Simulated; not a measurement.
Method: frozen-core CCSD(T)/cc-pVTZ // ωB97X-D3(BJ)/def2-TZVP run with an electronic-structure code. The geometry is that of the parent before the electron was removed.

Input:
```yaml
crystal:
  periodic: [false, false, false]
  atoms:
    - { symbol: F, position_ang: [1.911946, -1.928351, 0.091156] }
    - { symbol: Si, position_ang: [1.948768, -0.373023, -0.286137] }
    - { symbol: Si, position_ang: [0.391751, 0.983832, 0.286032] }
    - { symbol: Si, position_ang: [-1.694093, -0.006186, 0.225096] }
    - { symbol: H, position_ang: [3.361396, -0.04751, -0.582756] }
    - { symbol: H, position_ang: [0.597377, 2.261358, -0.441793] }
    - { symbol: H, position_ang: [-2.585462, 0.579722, 1.257052] }
    - { symbol: H, position_ang: [-1.492357, -1.4449, 0.523199] }
    - { symbol: H, position_ang: [-2.351611, 0.144875, -1.095999] }
basis:
  gaussian: { orbitals: cc-pVTZ }
correlation:
  method: ccsd_t
total_charge: 1
magnetization:
  spin_polarized: true
  initial_magnetization: 1
```

Output:

```
WARN dft: RAYON_NUM_THREADS=2 ignored (pool sized by the plan → 2); use --threads N
Functional definition: HF
1180 factors; integrals over basis functions are off by at most 1.0e-3 eV
mean field evaluation 1: about -26361.7489 eV, gradient 3.4e1 eV
mean field evaluation 2: about -26361.7647 eV, gradient 3.4e1 eV
mean field evaluation 4: about -26366.5533 eV, gradient 2.6e0 eV
mean field evaluation 8: about -26366.6633 eV, gradient 1.5e-1 eV
mean field evaluation 16: about -26366.6276 eV, gradient 6.9e-1 eV
mean field evaluation 32: about -26363.8466 eV, gradient 1.5e-1 eV
mean field evaluation 64: about -26362.8172 eV, gradient 6.2e-2 eV
mean field -26366.66405233 eV, -968.9570319564 hartree, gradient 3.3e-6 eV, S^2 0.768129; 1 other end points of the search recorded, 0 dependent functions left out
determinant -26366.66405233 eV, -968.9570319564 hartree, with singles and doubles -26383.83754169 eV, -969.5881460497 hartree
determinant -26363.84766297 eV, -968.8535315562 hartree, with singles and doubles -26381.20957995 eV, -969.4915702372 hartree
16 core orbitals not correlated
reference -26366.66405233 eV, -968.9570319564 hartree; 12, 11 occupied and 174, 175 virtual orbitals, 1180 factors
second order -15.53561987 eV of doubles, -0.00000000 eV of singles
cycle   1  -16.93554743 eV  change    -1.5e0 eV  update   2.9e-2
cycle   2  -16.96774307 eV  change   -3.2e-2 eV  update   6.8e-3
cycle   3  -16.96869568 eV  change   -9.5e-4 eV  update   3.0e-3
cycle   4  -16.97097555 eV  change   -2.3e-3 eV  update   1.3e-3
cycle   5  -16.97143664 eV  change   -4.6e-4 eV  update   6.2e-4
cycle   6  -16.97172732 eV  change   -2.9e-4 eV  update   3.1e-4
cycle   7  -16.97181016 eV  change   -8.3e-5 eV  update   1.5e-4
cycle   8  -16.97181171 eV  change   -1.5e-6 eV  update   7.7e-5
cycle   9  -16.97177936 eV  change    3.2e-5 eV  update   4.2e-5
cycle  10  -16.97175408 eV  change    2.5e-5 eV  update   2.4e-5
perturbative correction -0.59463836 eV, -0.0218525566 hartree
Total energy: -26384.23044477 eV, -969.6025849715 hartree
```

Cost: roughly 13 core-minutes.
